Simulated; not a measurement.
`CN(C)c1cc(F)c(-c2cc(F)c(-c3cc(F)c(-c4cc(F)c(C#N)s4)s3)s2)s1`. The state is a singlet with charge 0. Geometry PBE-D4/def2-SVP, basis def2-TZVP.

```json
{"run": "A", "HOMO (eV)": "-5.27", "LUMO (eV)": "-2.71"}
{"run": "B", "HOMO (eV)": "-5.53", "LUMO (eV)": "-2.61"}
{"run": "C", "HOMO (eV)": "-4.79", "LUMO (eV)": "-3.08"}
{"run": "D", "HOMO (eV)": "-4.66", "LUMO (eV)": "-3.09"}
{"run": "E", "HOMO (eV)": "-5.43", "LUMO (eV)": "-2.60"}
{"run": "F", "HOMO (eV)": "-5.08", "LUMO (eV)": "-2.90"}
```

B3LYP takes the VWN-RPA correlation. Single mean-field runs in def2-TZVP are fitted with def2-universal-jkfit.

Task: The runs used B3LYP, PBE, PBE0, r2SCAN, r2SCAN0, r2SCANh. Estimate which is which.

Result: A B3LYP (20 % exact exchange); B r2SCAN0 (25 % exact exchange); C r2SCAN (0 % exact exchange); D PBE (0 % exact exchange); E PBE0 (25 % exact exchange); F r2SCANh (10 % exact exchange). Exact exchange lowers occupied and raises empty levels; among semilocal functionals meta-GGAs tend to open the gap a little, and such runs are hard to tell apart. The gap grows from 1.57 eV (PBE) to 2.92 eV (r2SCAN0).

Timing: 5 timed runs behind this (inputs of 39 atoms) took 10 to 14 s of wall time each (median 12 s), on one NVIDIA H100 GPU, with 2 threads of AMD EPYC 7R13. The hosts and some GPUs were shared, so the times are rough. The program was a development build.
